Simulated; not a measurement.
The structure below was handed to an optimiser as a first guess. H6S2Si2 (intended: SMILES [SiH3]SS[SiH3]), torsions set: Si1-S2-S3-Si4 = 180 deg, H5-Si1-S2-S3 = -60 deg, S2-S3-Si4-H8 = 60 deg.

```xyz
10

Si     1.9397    -1.2936     0.7197
S      0.4903    -0.6164    -0.7146
S     -0.4922     0.6167     0.7168
Si    -1.9416     1.2939    -0.7176
H      2.6909    -0.1414     1.2400
H      2.8693    -2.2289     0.0694
H      1.2602    -1.9765     1.8304
H     -2.6928     0.1418    -1.2378
H     -1.2516     1.9679    -1.8273
H     -2.8719     2.2365    -0.0790
```
Charge 0, spin multiplicity 1.

Q: Does this structure survive relaxation with PBE0/def2-TZVP, restricted, and what comes out?

A: After 5 energy evaluations the energy has fallen by 1.39 kcal/mol and the intended bonds are there. The end point (C2h): first-order saddle, 51i cm⁻¹. The set torsions now read 180, -61, 61°. The lowest imaginary mode moves mainly H9, H5, H8, H7, S2. The symmetry of the start probably held the run here.
Displaced along the imaginary mode, the structure relaxes by a further 3.72 kcal/mol and now the bonds are those of the previous point (now against before: another conformation, Si–S–S–Si torsions 98° against 180°). The end point (C2): minimum. The set torsions now read -98, -61, 61°.

Final geometry:
Distances (Å): Si1–S2 2.144, Si1–H5 1.483, Si1–H6 1.486, Si1–H7 1.483, S2–S3 2.082, S3–Si4 2.144, Si4–H8 1.483, Si4–H9 1.483, Si4–H10 1.486; angles (°): S2–Si1–H5 110.2, S2–Si1–H6 105.4, S2–Si1–H7 110.3, H5–Si1–H6 110.5, H5–Si1–H7 109.9, H6–Si1–H7 110.5, Si1–S2–S3 97.1, S2–S3–Si4 97.1, S3–Si4–H8 110.3, S3–Si4–H9 110.2, S3–Si4–H10 105.4, H8–Si4–H9 109.9, H8–Si4–H10 110.5, H9–Si4–H10 110.5.

Bonds are judged by distance (1.2 times the sum of covalent radii, 1.32 for bridging hydrogen, 1.5 where pieces are held stiffly; atoms across a flat four-ring of two O, N, S or halogen bridges, and doubly bridged s-block atoms, are not joined).
